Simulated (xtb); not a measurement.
xtb input (GFN2-xTB):

```bash
xtb mol.xyz --gfn 2 --sp --chrg 0 --uhf 0
```
mol.xyz:
```
3

P     -0.04451031    -0.04178901    -0.47896848
O     -0.07894962     0.02476391     1.00249301
H      1.29925152     0.42872386    -0.83541683
```

Output:

```
           -------------------------------------------------
          |                Calculation Setup                |
           -------------------------------------------------

           -------------------------------------------------
          |                 G F N 2 - x T B                 |
           -------------------------------------------------

        Reference                      10.1021/acs.jctc.8b01176
      * Hamiltonian:
        H0-scaling (s, p, d)           1.850000    2.230000    2.230000
        zeta-weighting                 0.500000
      * Dispersion:
        s8                             2.700000
        a1                             0.520000
        a2                             5.000000
        s9                             5.000000
      * Repulsion:
        kExp                           1.500000    1.000000
        rExp                           1.000000
      * Coulomb:
        alpha                          2.000000
        third order                    shell-resolved
        anisotropic                    true
        a3                             3.000000
        a5                             4.000000
        cn-shift                       1.200000
        cn-exp                         4.000000
        max-rad                        5.000000

          ...................................................
          :                      SETUP                      :
          :.................................................:
          :  # basis functions                  15          :
          :  # atomic orbitals                  14          :
          :  # shells                            6          :
          :  # electrons                        12          :
          :  max. iterations                   250          :
          :  Hamiltonian                  GFN2-xTB          :
          :  restarted?                      false          :
          :  GBSA solvation                  false          :
          :  PC potential                    false          :
          :  electronic temp.          300.0000000     K    :
          :  accuracy                    1.0000000          :
          :  -> integral cutoff          0.2500000E+02      :
          :  -> integral neglect         0.1000000E-07      :
          :  -> SCF convergence          0.1000000E-05 Eh   :
          :  -> wf. convergence          0.1000000E-03 e    :
          :  Broyden damping             0.4000000          :
          :  net charge                          0          :
          :  unpaired electrons                  0          :
          ...................................................

 iter      E             dE          RMSdq      gap      omega  full diag
   1     -7.0655960 -0.706560E+01  0.165E+01    2.93       0.0  T
   2     -7.1155207 -0.499247E-01  0.786E+00    2.33       1.0  T
   3     -7.1172757 -0.175495E-02  0.303E+00    2.10       1.0  T
   4     -7.1173543 -0.786777E-04  0.547E-01    2.07       1.0  T
   5     -7.1174307 -0.763860E-04  0.301E-01    2.11       1.0  T
   6     -7.1174048  0.259192E-04  0.207E-01    2.13       1.0  T
   7     -7.1174461 -0.412850E-04  0.527E-02    2.12       1.1  T
   8     -7.1174481 -0.200528E-05  0.190E-02    2.12       3.0  T
   9     -7.1174484 -0.302389E-06  0.545E-03    2.12      10.6  T
  10     -7.1174484 -0.268805E-07  0.139E-03    2.12      41.4  T
  11     -7.1174484 -0.198081E-08  0.434E-04    2.12     133.1  T
  12     -7.1174484 -0.147486E-09  0.169E-04    2.12     340.8  T

   *** convergence criteria satisfied after 12 iterations ***

         #    Occupation            Energy/Eh            Energy/eV
      -------------------------------------------------------------
         1        2.0000           -0.7117140             -19.3667
         2        2.0000           -0.6222828             -16.9332
         3        2.0000           -0.5230747             -14.2336
         4        2.0000           -0.5025260             -13.6744
         5        2.0000           -0.4975100             -13.5379
         6        2.0000           -0.4080370             -11.1033 (HOMO)
         7                         -0.3301903              -8.9849 (LUMO)
         8                         -0.1690068              -4.5989
         9                         -0.0927971              -2.5251
        10                         -0.0464051              -1.2627
        11                          0.1106770               3.0117
       ...                                ...                  ...
        14                          0.9549353              25.9851
      -------------------------------------------------------------
                  HL-Gap            0.0778467 Eh            2.1183 eV
             Fermi-level           -0.3691136 Eh          -10.0441 eV

 SCC (total)                   0 d,  0 h,  0 min,  0.002 sec
 SCC setup                      ...        0 min,  0.000 sec (  4.937%)
 Dispersion                     ...        0 min,  0.000 sec (  1.231%)
 classical contributions        ...        0 min,  0.000 sec (  0.941%)
 integral evaluation            ...        0 min,  0.000 sec ( 16.035%)
 iterations                     ...        0 min,  0.001 sec ( 56.955%)
 molecular gradient             ...        0 min,  0.000 sec ( 13.426%)
 printout                       ...        0 min,  0.000 sec (  5.928%)

         :::::::::::::::::::::::::::::::::::::::::::::::::::::
         ::                     SUMMARY                     ::
         :::::::::::::::::::::::::::::::::::::::::::::::::::::
         :: total energy              -7.087198943085 Eh    ::
         :: gradient norm              0.044862002034 Eh/a0 ::
         :: HOMO-LUMO gap              2.118315794122 eV    ::
         ::.................................................::
         :: SCC energy                -7.117448436067 Eh    ::
         :: -> isotropic ES            0.020625322930 Eh    ::
         :: -> anisotropic ES          0.005741753447 Eh    ::
         :: -> anisotropic XC          0.002224631817 Eh    ::
         :: -> dispersion             -0.000817476803 Eh    ::
         :: repulsion energy           0.030249492982 Eh    ::
         :: add. restraining           0.000000000000 Eh    ::
         :: total charge               0.000000000000 e     ::
         :::::::::::::::::::::::::::::::::::::::::::::::::::::

           -------------------------------------------------
          |                Property Printout                |
           -------------------------------------------------

    * Orbital Energies and Occupations

         #    Occupation            Energy/Eh            Energy/eV
      -------------------------------------------------------------
         1        2.0000           -0.7117140             -19.3667
         2        2.0000           -0.6222828             -16.9332
         3        2.0000           -0.5230747             -14.2336
         4        2.0000           -0.5025260             -13.6744
         5        2.0000           -0.4975100             -13.5379
         6        2.0000           -0.4080370             -11.1033 (HOMO)
         7                         -0.3301903              -8.9849 (LUMO)
         8                         -0.1690068              -4.5989
         9                         -0.0927971              -2.5251
        10                         -0.0464051              -1.2627
        11                          0.1106770               3.0117
        12                          0.1265954               3.4448
        13                          0.4416757              12.0186
        14                          0.9549353              25.9851
      -------------------------------------------------------------
Note: The following floating-point exceptions are signalling: IEEE_DENORMAL
normal termination of xtb
                  HL-Gap            0.0778467 Eh            2.1183 eV
             Fermi-level           -0.3691136 Eh          -10.0441 eV

     #   Z          covCN         q      C6AA      α(0)
     1  15 P        1.779     0.249   167.691    24.458
     2   8 O        0.808    -0.280    19.436     5.910
     3   1 H        0.971     0.030     2.576     2.508

 Mol. C6AA /au·bohr⁶  :        352.479351
 Mol. C8AA /au·bohr⁸  :      14598.590715
 Mol. α(0) /au        :         32.875828

Wiberg/Mayer (AO) data.
largest (>0.10) Wiberg bond orders for each atom

 ---------------------------------------------------------------------------
     #   Z sym  total        # sym  WBO       # sym  WBO       # sym  WBO
 ---------------------------------------------------------------------------
     1  15 P    3.263 --     2 O    2.310     3 H    0.953
     2   8 O    2.355 --     1 P    2.310
     3   1 H    0.999 --     1 P    0.953
 ---------------------------------------------------------------------------

Topologies differ in total number of bonds
Writing topology from bond orders to xtbtopo.mol

molecular dipole:
                 x           y           z       tot (Debye)
 q only:        0.095      -0.008      -0.803
   full:        0.317       0.072      -0.814       2.229
molecular quadrupole (traceless):
                xx          xy          yy          xz          yz          zz
 q only:        0.529       0.096       0.294      -0.029      -0.069      -0.823
  q+dip:        1.113       0.321       0.288      -0.333      -0.206      -1.401
   full:        0.734      -0.577       2.027      -0.402      -0.415      -2.761

           -------------------------------------------------
          | TOTAL ENERGY               -7.087198943085 Eh   |
          | GRADIENT NORM               0.044862002034 Eh/α |
          | HOMO-LUMO GAP               2.118315794122 eV   |
           -------------------------------------------------

------------------------------------------------------------------------
------------------------------------------------------------------------
 total:
 SCF:
```
